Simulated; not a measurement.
Cs III, configuration [Kr] 4d10 5s2 5p5 (the NIST ground configuration). Calculated with a radial shooting solver on a logarithmic mesh with Libxc functionals: Dirac Kohn-Sham, PBE, spin-unpolarised, spherical densities, point nucleus; open shells fill j = l - 1/2 first.

Unscreened Slater integrals over Kohn-Sham orbitals (hartree). Large and small components are both included.

| integral | value |
|---|---|
| F0(5p3/2,5p3/2) | 0.44718 |
| F2(5p3/2,5p3/2) | 0.24197 |
| F0(5p3/2,5p1/2) | 0.45589 |
| G2(5p3/2,5p1/2) | 0.24539 |
| F0(5p3/2,5s1/2) | 0.48113 |
| G1(5p3/2,5s1/2) | 0.31805 |
| F0(5p3/2,4d5/2) | 0.55892 |
| F2(5p3/2,4d5/2) | 0.15664 |
| G1(5p3/2,4d5/2) | 0.045941 |
| G3(5p3/2,4d5/2) | 0.043895 |
| F0(5p1/2,5p1/2) | 0.46531 |
| F0(5p1/2,5s1/2) | 0.49274 |
| G1(5p1/2,5s1/2) | 0.33541 |
| F0(5p1/2,4d5/2) | 0.57898 |
| G3(5p1/2,4d5/2) | 0.049608 |
| F0(5s1/2,5s1/2) | 0.52705 |
| F0(5s1/2,4d5/2) | 0.64325 |
| G2(5s1/2,4d5/2) | 0.076030 |
| F0(4d5/2,4d5/2) | 1.0736 |
| F2(4d5/2,4d5/2) | 0.54541 |
| F4(4d5/2,4d5/2) | 0.36341 |

Timing: the calculation behind this took 0.12 s on one thread of Arm Neoverse V2. The host was shared with other jobs.
